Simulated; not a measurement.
Reactions of `C#[C][Ti]([OH])([OH])[OH]`.

Isolated molecules relaxed with PBE0-D4/def2-TZVP; ΔE leaves out vibrations. CBS: MP2 limit from def2 TZ/QZ plus the TZ coupled-cluster correction, frozen cores. This one scheme is used for every species. DFT in def2-TZVPP. B3LYP here is the variant with VWN-RPA as its local correlation; programs differ in this. Elements past krypton have def2 core potentials. For Br, I, Ti outer-core shells are correlated without core-valence functions, which leaves a few kJ/mol of doubt a bond. Scalar relativity is left out up to krypton. Each species was taken in one conformer, which may not be the lowest.

```tsv
reaction	MP2/CBS(def2) (kcal/mol)	B3LYP-D4 (kcal/mol)	CCSD(T)/CBS(def2) (kcal/mol)
`C#[C][Ti]([OH])([OH])[OH]` + `C=CC` → `[CH3][Ti]([OH])([OH])[OH]` + `C#CC=C`	6.2	6.3	6.9
`C#[C][Ti]([OH])([OH])[OH]` + `O[SiH3]` → `[OH][Ti]([OH])([OH])[OH]` + `C#C[SiH3]`	-8.9	-10.3	-9.0
`C#[C][Ti]([OH])([OH])[OH]` + H₂O → `[OH][Ti]([OH])([OH])[OH]` + `C#C`	-19.6	-21.8	-19.9
`C#[C][Ti]([OH])([OH])[OH]` + H₂S → `[OH][Ti]([OH])([OH])[SH]` + `C#C`	-16.2	-15.4	-14.9
`C#[C][Ti]([OH])([OH])[OH]` + H–F → `[OH][Ti]([OH])([OH])[F]` + `C#C`	-30.0	-34.3	-30.9
`C#[C][Ti]([OH])([OH])[OH]` + HI → `[OH][Ti]([OH])([OH])[I]` + `C#C`	-32.1	-28.4	-28.8
`C#[C][Ti]([OH])([OH])[OH]` + NH₃ → `[NH2][Ti]([OH])([OH])[OH]` + `C#C`	-7.2	-7.8	-7.4
`C#[C][Ti]([OH])([OH])[OH]` + `BCBr` → `[OH][Ti]([OH])([OH])[Br]` + `BCC#C`	-36.1	-36.5	-34.3
`C#[C][Ti]([OH])([OH])[OH]` + `N=C(S)I` → `[OH][Ti]([OH])([OH])[I]` + `C#CC(=N)S`	-37.1	-35.7	-34.6
`C#[C][Ti]([OH])([OH])[OH]` + HCl → `[OH][Ti]([OH])([OH])[Cl]` + `C#C`	-30.5	-30.4	-29.3
```

Largest T1 diagnostic: 0.025, for `[OH][Ti]([OH])([OH])[SH]`.

Wall times of runs on species here (2 to 11 atoms): PBE0-D4/def2-TZVPP single point (24 runs), 0.15 to 4.5 s each on 2 to 8 threads, plus one NVIDIA H100 GPU for one of the runs; PBE0-D4/def2-TZVP vibrational analysis (24 runs), 0.8 s to 2.9 min each on 2 to 8 threads, plus one NVIDIA H100 GPU for one of the runs. They ran on various AMD EPYC, Arm Neoverse and Intel Xeon processors (where recorded). Some hosts and some GPUs were shared, so the times are rough. The program was a development build.
